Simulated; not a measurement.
A set of 12 reactions (redistribution), with CCSD(T)/CBS values in kJ/mol:

| reaction | ΔE |
| --- | --- |
| `C[Si]([SiH3])(Cl)Cl` + `F[B](F)[AlH2]` → `C[Si]([AlH2])([SiH3])Cl` + `FB(F)Cl` | -0.1 |
| `P[SiH]1CS1` + `[SH][SnH2][SeH]` → `[SeH][SiH]1CS1` + `[PH2][SnH2][SH]` | 0.7 |
| `O[SiH2]F` + `[BH2][GeH2][SiH3]` → `F[SiH2][GeH2][SiH3]` + `BO` | -46.8 |
| `F[SiH]([SiH3])O[SiH3]` + `C[Si](C)(F)[AlH2]` → `[AlH2][SiH]([SiH3])O[SiH3]` + `C[Si](C)(F)F` | -31.9 |
| `CS[CH](O)[InH2]` + `CCO[SiH3]` → `CC[O][InH2]` + `CSC(O)[SiH3]` | 52.9 |
| `[Br][Al]1[CH2][CH2]1` + `N[Si](O)(F)Br` → `[NH2][Al]1[CH2][CH2]1` + `O[Si](F)(Br)Br` | 55.4 |
| `O[SiH](F)[SeH]` + `BC([SiH3])[SiH2]F` → `O[SiH]([SiH3])[SeH]` + `BC(F)[SiH2]F` | 297.6 |
| `[Br][Al]1[CH2][CH2]1` + `[CH3][SnH2][CH2]F` → `[CH3][Al]1[CH2][CH2]1` + `F[CH2][SnH2][Br]` | 33.1 |
| `F[SiH](F)Br` + `[Cl][GaH][GeH3]` → `F[SiH](F)[GeH3]` + `[Cl][GaH][Br]` | 5.2 |
| `C[Si]([SiH3])(Cl)Cl` + `[NH2][Al]([Cl])[CH2][SiH3]` → `[NH2][Al]([SiH3])[CH2][SiH3]` + `C[Si](Cl)(Cl)Cl` | 62.9 |
| `S[SiH]1BO1` + `O=C[SiH](O)CO` → `OC[SiH]1BO1` + `O=C[SiH](O)S` | 2.8 |
| `C[Si](N)(F)Cl` + `N[Si]O` → `C[Si](O)(F)Cl` + `N[Si]N` | -13.3 |

Gas-phase electronic energies from the program, PBE0-D4/def2-TZVP geometries. CBS: MP2 limit from def2 TZ/QZ plus the TZ coupled-cluster correction, frozen cores. This one scheme is used for every species. Functionals use def2-TZVPP. B3LYP here is the variant with VWN-RPA as its local correlation; programs differ in this. Elements past krypton have def2 core potentials. For Br, Ga, Ge, In, Se, Sn outer-core shells are correlated without core-valence functions, which leaves a few kJ/mol of doubt a bond. Scalar relativity is left out up to krypton. One conformer a species, not always the lowest. Close contacts that the SMILES don't draw, and that count in the energies: In···S 2.82 Å in `CS[CH](O)[InH2]`.

Problem. Give the mean, mean absolute and largest difference (level minus CCSD(T)/CBS, kJ/mol) for: PBE-D4, r2SCAN-D4, PBE0-D4, B3LYP, HF/def2-TZVPP, MP2/def2-TZVPP, SCS-MP2/def2-TZVPP, CCSD/def2-TZVPP, CCSD(T)/def2-TZVPP, MP2/def2-QZVPP, SCS-MP2/def2-QZVPP, HF/CBS(def2), MP2/CBS(def2), CCSD/CBS(def2). (Best estimate.)

Solution. Computed: 
```
             level  mean  mean absolute  largest
            PBE-D4  -8.4            8.8    -41.0
         r2SCAN-D4  -3.8            4.3    -15.7
           PBE0-D4  -5.4            5.8    -25.0
             B3LYP  -3.6            4.8    -26.6
     HF/def2-TZVPP   2.2            5.9     17.4
    MP2/def2-TZVPP   2.1            3.6     17.2
SCS-MP2/def2-TZVPP   1.6            2.8      8.6
   CCSD/def2-TZVPP   0.3            2.5      6.8
CCSD(T)/def2-TZVPP  -0.4            2.7      8.0
    MP2/def2-QZVPP   2.4            3.1     19.8
SCS-MP2/def2-QZVPP   1.9            2.5     11.2
      HF/CBS(def2)   2.4            6.0     16.1
     MP2/CBS(def2)   2.5            3.4     19.9
    CCSD/CBS(def2)   0.7            1.0      2.2
```

The largest T1 diagnostic in the set is 0.016, for `CC[O][InH2]` (customary mark 0.02).

CCSD(T)/CBS is a level of theory with its own doubt, and the functionals carry their triple-zeta basis error, so these figures describe this set and don't rank the functionals.

Wall times of runs on species here (4 to 15 atoms): PBE-D4/def2-TZVPP single point (46 runs), 0.75 to 7 s each on 2 to 4 threads, plus one NVIDIA H100 GPU for 2 of the runs; PBE0-D4/def2-TZVPP single point (46 runs), 0.65 to 9.5 s each on 2 to 4 threads, plus one NVIDIA H100 GPU for 2 of the runs; MP2/def2-QZVPP single point (43 runs), 3.8 to 72 s each on 2 to 4 threads, plus one NVIDIA H100 GPU for 3 of the runs; CCSD(T)/def2-QZVPP single point (2 runs), 3.1 to 37 s each on 2 threads, plus one NVIDIA H100 GPU for one of the runs; CCSD(T)/def2-TZVPP single point (46 runs), 2.5 s to 15 min each on 2 to 4 threads, plus one NVIDIA H100 GPU for 3 of the runs; PBE0-D4/def2-TZVP vibrational analysis (35 runs), 13 s to 5.3 min each on 2 to 4 threads. They ran on various AMD EPYC, Arm Neoverse and Intel Xeon processors (where recorded). Some hosts and some GPUs were shared, and the program was a development build.
